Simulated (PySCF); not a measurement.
**Substituent chemical shifts**

Parent skeleton `[CH:1]#[C:2][C:3](=[O:4])[O:5][SiH2:6][CH3:7]`; one hydrogen on atom 6 is replaced by X. Hydrogens on one atom are averaged.

Theoretical values (PySCF 2.14.0 with density-fitted response routines): GFN2-xTB structure, PBE0/pcSseg-1 with gauge-including orbitals. No relativistic terms, no solvent model, one conformer, rapidly exchanging positions averaged.

Shifts are taken against calculated references (same method and geometry level): TMS for $^{13}$C and $^{29}$Si and $^{1}$H; $^{17}$O vs H2O.

Parent (X = H): C1 82.0, C2 80.0, C3 157.7, O4 473.6, O5 210.2, Si6 -16.7, C7 -4.3, H(C1) 2.28, H(Si6) 5.13 ppm. Effects are Δδ = δ(X) − δ(H), positive for deshielding.

Q: Give Δδ (ppm) for X = SCH3, NHCH3, OCH3, CH3, CH2CN, OCHO, NHCHO, F, SSiH3.

A: 
| X | SMILES | C1 | C2 | C3 | O4 | O5 | Si6 | C7 | H(C1) | H(Si6) |
| --- | --- | --- | --- | --- | --- | --- | --- | --- | --- | --- |
| SCH3 | C#CC(=O)O[Si@H](C)SC | +1.6 | -0.4 | +0.1 | -0.9 | +8.7 | +29.3 | +4.8 | +0.08 | +0.61 |
| NHCH3 | C#CC(=O)O[Si@H](C)NC | -1.0 | +0.6 | -0.2 | -3.4 | +14.5 | +7.7 | +2.9 | -0.07 | +0.44 |
| OCH3 | C#CC(=O)O[Si@H](C)OC | -0.5 | +0.2 | -1.4 | -0.6 | +21.5 | +0.5 | +3.6 | -0.02 | +0.14 |
| CH3 | C#CC(=O)O[SiH](C)C | -0.6 | +0.5 | +0.2 | -3.3 | +10.3 | +25.3 | +2.9 | -0.03 | -0.18 |
| CH2CN | C#CC(=O)O[Si@@H](C)CC#N | +2.4 | -0.7 | +0.2 | -2.0 | +11.8 | +15.3 | +0.4 | +0.12 | +0.19 |
| OCHO | C#CC(=O)O[Si@H](C)OC=O | +2.0 | -0.6 | +0.1 | +1.8 | +16.8 | +13.3 | +4.4 | +0.13 | +0.54 |
| NHCHO | C#CC(=O)O[Si@@H](C)NC=O | +1.9 | +0.0 | -1.0 | -22.7 | +0.1 | +9.7 | +5.9 | +0.15 | +0.49 |
| F | C#CC(=O)O[Si@H](C)F | +1.7 | -0.6 | -1.4 | +2.2 | +24.6 | +15.5 | +4.4 | +0.10 | +0.23 |
| SSiH3 | C#CC(=O)O[Si@H](C)S[SiH3] | +1.7 | -0.7 | -0.7 | -2.5 | +18.1 | +30.8 | +8.7 | +0.07 | +0.74 |

Q: Which position responds most, and to which substituents?

A: Si6: from +0.5 ppm with OCH3 to +30.8 ppm with SSiH3.

Unscaled 17O shifts of doubly bonded oxygen tend to come out too high, by tens of ppm or more. Experimental scales use liquid or dissolved standards, which lie at an offset from isolated H2O (liquid H2O: subtract about 36 ppm).

Run times: 10 timed runs behind this (PBE0/pcSseg-1 NMR shielding; inputs of 13 to 18 atoms) took 19 to 94 s of wall time each (median 52 s), on one thread of Arm Neoverse N1 or Arm Neoverse V1. The hosts were shared, so the times are rough.
